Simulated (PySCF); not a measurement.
Predicted microwave data (PBE0/def2-SVPD in PySCF (dipole) on a GFN2-xTB geometry, gas phase) for one isomer of C4H7NSi:

- Rotational constants: A = 8849, B = 1080, C = 979.7 MHz
- Dipole components: |μa| = 0.58 D, |μb| = 2.25 D, |μc| = 0.01 D
- Inertial defect: -9.00 u·Å²
- κ: -0.97

Task: Which structure is it? (One computed conformer of each.)
A. `[CH:1]#[C:2][C@H:3]1[NH:4][CH2:5][SiH2:6]1` with C2–C3–N4–C5 144°, C3–N4–C5–Si6 -22°, N4–C5–Si6–C3 17°, C2–C3–Si6–C5 -133°
B. `[CH2:1]=[C:2]([SiH3:3])[CH2:4][C:5]#[N:6]` with C1–C2–C4–C5 107°
C. `[H]/N=C(\C)C#C[SiH3]`
D. `[CH3:1]/[CH:2]=[CH:3]\[SiH2:4][C:5]#[N:6]` with C2–C3–Si4–C5 52°
E. `C=C1CC=N[SiH2]1`

Result: C. It is [H]/N=C(\C)C#C[SiH3], a near-prolate asymmetric top. The candidates at the same level (rigid rotor, commonest isotopes):

| SMILES | A (MHz) | B (MHz) | C (MHz) | μa (D) | μb (D) | μc (D) | Δ (u·Å²) | point group | rotor |
| --- | --- | --- | --- | --- | --- | --- | --- | --- | --- |
| C=C1CC=N[SiH2]1 | 4622 | 3139 | 1935 | 1.96 | 1.12 | 0.00 | -9.13 | Cs | asymmetric top |
| C/C=C\[SiH2]C#N | 3866 | 2078 | 1496 | 3.30 | 2.00 | 0.59 | -36.20 | C1 | asymmetric top |
| C=C([SiH3])CC#N | 4053 | 2013 | 1545 | 2.71 | 2.11 | 1.76 | -48.73 | C1 | asymmetric top |
| C#C[C@H]1NC[SiH2]1 | 5829 | 2091 | 1675 | 1.39 | 0.06 | 0.97 | -26.68 | C1 | asymmetric top |
| [H]/N=C(\C)C#C[SiH3] | 8849 | 1080 | 979.7 | 0.58 | 2.25 | 0.01 | -9.00 | – | near-prolate asymmetric top |

`C=C1CC=N[SiH2]1` has B 191 % too high; `C=C([SiH3])CC#N` has B 86 % too high; `C#C[C@H]1NC[SiH2]1` has B 94 % too high; `C/C=C\[SiH2]C#N` has B 92 % too high. No structure here is proved a minimum.

Cost: 5 timed runs behind this (TDDFT PBE0/def2-SVPD; inputs of 13 atoms) took 20 to 45 s of wall time each (median 40 s), on one thread of Arm Neoverse N1 or Arm Neoverse V2. The hosts were shared with other jobs.
